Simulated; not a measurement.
Species: Pa29+. Configuration: [Kr] 4d10 4f14 5s2. Calculated with a radial shooting solver on a logarithmic mesh with Libxc functionals: scalar-relativistic Kohn-Sham, PBE, spin-polarised, spherical densities, finite nucleus; Fermi nuclear charge, rms radius 5.6995 fm.

Radial electron density D(r) = 4 pi r^2 rho(r):

```
   r/bohr * D(r) (the largest magnitude, 177, reaches the edge; | marks zero)
 0.001198 |       *
 0.001362 |         *
  0.00156 |          *
 0.001773 |            *
 0.002015 |              *
  0.00229 |                 *
 0.002603 |                   *
 0.002958 |                      *
 0.003389 |                         *
 0.003852 |                            *
 0.004378 |                               *
 0.004976 |                                 *
 0.005656 |                                    *
 0.006479 |                                      *
 0.007364 |                                       *
  0.00837 |                                        *
 0.009513 |                                        *
  0.01081 |                                       *
  0.01239 |                                     *
  0.01408 |                                    *
    0.016 |                                   *
  0.01819 |                                   *
  0.02067 |                                    *
  0.02368 |                                      *
  0.02691 |                                          *
  0.03059 |                                               *
  0.03477 |                                                   *
  0.03951 |                                                      *
  0.04491 |                                                      *
  0.05145 |                                                    *
  0.05848 |                                                *
  0.06646 |                                            *
  0.07554 |                                          *
  0.08585 |                                           *
  0.09836 |                                               *
   0.1118 |                                                   *
   0.1271 |                                                   *
   0.1444 |                                               *
   0.1641 |                                         *
    0.188 |                                  *
   0.2137 |                               *
   0.2429 |                                *
   0.2761 |                                   *
   0.3138 |                                   *
   0.3595 |                               *
   0.4086 |                        *
   0.4643 |                 *
   0.5278 |          *
   0.5998 |     *
   0.6817 |  *
    0.781 | *
   0.8877 |*
    1.009 *
    1.147 *
    1.303 *
    1.493 *
    1.697 *
```

D(r) has 4 maxima, at r = 0.00878, 0.0431, 0.121, 0.301 bohr, and minima at 0.0176, 0.0768, 0.217 bohr, inside which lie 1.84, 10.91, 30.45 electrons.

The run behind this took 0.23 s on one thread (processor not recorded).
